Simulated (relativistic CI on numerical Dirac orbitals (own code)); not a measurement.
# Am XCII: computed level list

These numbers are calculated, not measured: Dirac-Coulomb-Breit CI, orbitals from a KLI potential per configuration, model QED (radiative potential, 1s self-energy scaled to tabulated hydrogen-like ionisation energies), unscaled Slater integrals (own radial code, finite nucleus).

CI space (outside the closed core 1s2): 2s², 2s2p, 2p², 2p3s, 2p3p, 2s3s, 2s3p, 2s3d, 2s4s, 2s4p, 2s4d, 2s4f, 3s², 3s3p, 3p². Levels of other configurations are missing.

```tsv
No.	Configuration	Term	J	E (10³ cm⁻¹)	%	Next component (%)	jj configuration (%)
1	2s²	¹S	0	0	99	1 2p² ³P	closed (99)
2	2s2p	³P°	0	2238	100		2s 2p1/2 (100)
3	2s2p	³P°	1	2567	68	32 ¹P°	2s 2p1/2 (100)
4	2p²	³P	0	6106	67	32 ¹S	2p1/2^2 (99)
5	2s2p	³P°	2	41233	100		2s 2p3/2 (100)
6	2s2p	¹P°	1	42272	68	32 ³P°	2s 2p3/2 (100)
7	2p²	³P	1	44567	100		2p1/2 2p3/2 (100)
8	2p²	¹D	2	44693	66	34 ³P	2p1/2 2p3/2 (100)
9	2p²	³P	2	83768	66	34 ¹D	2p3/2^2 (100)
10	2p²	¹S	0	84548	67	33 ³P	2p3/2^2 (100)
11	2s3s	³S	1	162420	100		2s 3s (100)
12	2s3s	¹S	0	162867	99		2s 3s (99)
13	2s3p	³P°	1	163395	66	33 ¹P°	2s 3p1/2 (99)
14	2s3p	³P°	0	163422	100		2s 3p1/2 (100)
15	2p3s	³P°	0	165102	100		2p1/2 3s (100)
16	2p3s	³P°	1	165128	66	33 ¹P°	2p1/2 3s (99)
17	2p3p	³D	1	165661	74	22 ¹P	2p1/2 3p1/2 (100)
18	2p3p	³P	0	166379	67	33 ¹S	2p1/2 3p1/2 (99)
19	2s3p	³P°	2	174990	100		2s 3p3/2 (100)
20	2s3p	¹P°	1	175072	67	33 ³P°	2s 3p3/2 (100)
21	2s3d	³D	1	175333	100		2s 3d3/2 (100)
22	2s3d	³D	2	175370	64	36 ¹D	2s 3d3/2 (100)
23	2p3p	³D	2	177518	49	32 ¹D	2p1/2 3p3/2 (97)
24	2p3p	³P	1	177545	49	30 ³S	2p1/2 3p3/2 (100)
25	2s3d	³D	3	178129	100		2s 3d5/2 (100)
26	2s3d	¹D	2	178327	62	36 ³D	2s 3d5/2 (97)
27	2p3s	³P°	2	204509	100		2p3/2 3s (100)
28	2p3s	¹P°	1	204621	67	33 ³P°	2p3/2 3s (100)
29	2p3p	³D	2	205353	49	33 ¹D	2p3/2 3p1/2 (100)
30	2p3p	³P	1	205356	51	29 ³S	2p3/2 3p1/2 (100)
31	2p3p	³D	3	216769	100		2p3/2 3p3/2 (100)
32	2p3p	¹P	1	216773	54	37 ³S	2p3/2 3p3/2 (98)
33	2p3p	³P	2	217138	66	34 ¹D	2p3/2 3p3/2 (100)
34	2s4s	¹S	0	217215	60	27 2p3p ¹S	2s 4s (60)
35	2s4s	³S	1	217242	98	1 2p3p ¹P	2s 4s (98)
36	2s4p	³P°	1	217609	67	33 ¹P°	2s 4p1/2 (100)
37	2s4p	³P°	0	217615	100		2s 4p1/2 (100)
38	2p3p	¹S	0	217646	40	40 2s4s ¹S	2p3/2 3p3/2 (60)
39	2s4p	³P°	2	222424	100		2s 4p3/2 (100)
40	2s4p	¹P°	1	222451	67	33 ³P°	2s 4p3/2 (100)
41	2s4d	³D	1	222558	100		2s 4d3/2 (100)
42	2s4d	³D	2	222574	63	37 ¹D	2s 4d3/2 (100)
43	2s4d	³D	3	223753	100		2s 4d5/2 (100)
44	2s4d	¹D	2	223818	63	37 ³D	2s 4d5/2 (100)
45	2s4f	³F°	3	223835	58	42 ¹F°	2s 4f5/2 (100)
46	2s4f	³F°	2	223843	100		2s 4f5/2 (100)
47	2s4f	³F°	4	224398	100		2s 4f7/2 (100)
48	2s4f	¹F°	3	224415	58	42 ³F°	2s 4f7/2 (100)
```

Energies count from the lowest computed level; ° marks odd parity. Filled j subshells are mostly left out of the jj labels.

The mean weight of the leading LS term, summed over parents, in these 48 levels is 78 %, and that of the leading jj configuration (from the same eigenvectors) 98 %, so the LS labels are nominal.

At this charge energies of transitions that change n are usually good to better than 1 %, and those within a shell (Δn = 0) to a few per cent.

LS names give the leading component of a level, which can be under half, so a name can repeat, a term be missing and a line seem to break the LS rules.

The run behind this took 0.36 s of wall time on one thread (processor not recorded).
